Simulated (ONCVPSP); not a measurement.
Logarithmic derivatives: H (Z = 1), ONCV

* Element: hydrogen (H)
* Generator: ONCVPSP 4.0.1
* Type: optimised norm-conserving Vanderbilt (ONCV)
* Functional: PW91
* Relativity: scalar-relativistic
* Frozen core: none
* Valence charge: 1
* Reference configuration: 1s0.5 (charge +0.5)
* Partial waves: 1s: rc 1.10 bohr, ncon 4, nbas 8, qcut 5.9 1/bohr, 2 projectors, debl 1 Ha; p scattering state at 0.33 Ha: rc 1.15 bohr, ncon 5, nbas 10, qcut 6.2 1/bohr, 3 projectors, debl 2 Ha
* Local potential: polynomial inside 0.70 bohr (lpopt 5, dvloc0 6 Ha)
* Core correction: none

The phase is arctan(r·R′/R) of the radial function R(r), unwrapped; energies in Ha, scanned from -2 to 5 Ha. A pole is an energy at which the radial function vanishes at the test radius. The pseudo phase is shifted by a multiple of π to meet the all-electron one at the reference energy, and phase errors are pseudo minus all-electron; the curves can meet again beyond the range given. Levels narrower than the energy grid can be missing from the lists of poles.

| channel | radius (bohr) | reference energy (Ha) | poles, all-electron | poles, pseudo | unbroken range about the reference energy with phases within 0.05 rad | phase error 1 Ha above the reference energy (rad) |
| --- | --- | --- | --- | --- | --- | --- |
| s | 1.12 | -0.47 | 1.60 | 1.60 | the whole range | +0.000 |
| p | 1.16 | 0.33 | none | none | the whole range | -0.000 |

Phases in the p channel:

```tsv
E (Ha)	all-electron	pseudo
-1.98	0.977	0.977
-1.80	0.948	0.948
-1.62	0.915	0.915
-1.44	0.879	0.879
-1.26	0.838	0.838
-1.08	0.792	0.792
-0.90	0.739	0.739
-0.72	0.678	0.678
-0.54	0.608	0.608
-0.36	0.529	0.529
-0.18	0.437	0.437
0.00	0.334	0.334
0.18	0.217	0.217
0.36	0.089	0.089
0.54	-0.047	-0.047
0.72	-0.188	-0.188
0.90	-0.328	-0.328
1.08	-0.463	-0.463
1.26	-0.587	-0.587
1.44	-0.699	-0.699
1.62	-0.799	-0.799
1.80	-0.887	-0.887
1.98	-0.964	-0.964
2.16	-1.031	-1.031
2.34	-1.090	-1.090
2.52	-1.141	-1.141
2.70	-1.187	-1.187
2.88	-1.227	-1.227
3.06	-1.264	-1.264
3.24	-1.296	-1.296
3.42	-1.326	-1.326
3.60	-1.353	-1.353
3.78	-1.377	-1.377
3.96	-1.400	-1.400
4.14	-1.421	-1.421
4.32	-1.440	-1.440
4.50	-1.459	-1.459
4.68	-1.476	-1.476
4.86	-1.493	-1.493
```

The ONCVPSP run behind this took 2.6 s of wall time on one thread (processor not recorded).
